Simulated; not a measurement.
Results at the PBE0-D4/def2-TZVP geometry: HOMO energy (B3LYP/def2-TZVPP) -7.77 eV; LUMO energy (B3LYP/def2-TZVPP) -2.58 eV; HOMO–LUMO gap (PBE/def2-TZVPP) 3.24 eV.

Each molecule was computed in one conformer, which needn't be the lowest.

(1) Which molecule gave them?
A. `[CH3][SnH2][CH2][SiH3]`
B. `O=CSB[SiH3]`
C. `SB1OC[SiH2]1`
D. `B[N]1C[NH][Zn]1`

Answers

(1) B. The others give `B[N]1C[NH][Zn]1`: -6.30, -3.46, 1.43; `[CH3][SnH2][CH2][SiH3]`: -7.79, -0.05, 6.30; `SB1OC[SiH2]1`: -7.42, -0.97, 4.71.

B3LYP here is the variant with VWN-RPA as its local correlation; programs differ in this.

Wall time of a run on species here: PBE0-D4/def2-TZVP vibrational analysis, 2.3 min. It ran on 4 threads of Arm Neoverse V2. Shared host; development build.
